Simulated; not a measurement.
Te3+, configuration [Kr] 4d9 5s2 5p1 4f1 (not the ground configuration). Method: Dirac Kohn-Sham, PBE, spin-unpolarised, spherical densities, finite nucleus; open shells are shared between the two j in proportion to 2j + 1; Fermi nuclear charge, rms radius 4.7423 fm; computed with a radial shooting solver on a logarithmic mesh with Libxc functionals.

X-ray form factor f0, the Fourier transform of the density (f0(0) = 49):

sin(theta)/lambda (1/angstrom),f0 (electrons)
0.05,48.322
0.1,46.516
0.15,44.056
0.2,41.342
0.25,38.621
0.3,36.018
0.4,31.346
0.5,27.434
0.6,24.264
0.8,19.832
1,16.988
1.25,14.211
1.5,11.717
2,7.937

The run behind this took 0.16 s of wall time on one thread (processor not recorded).
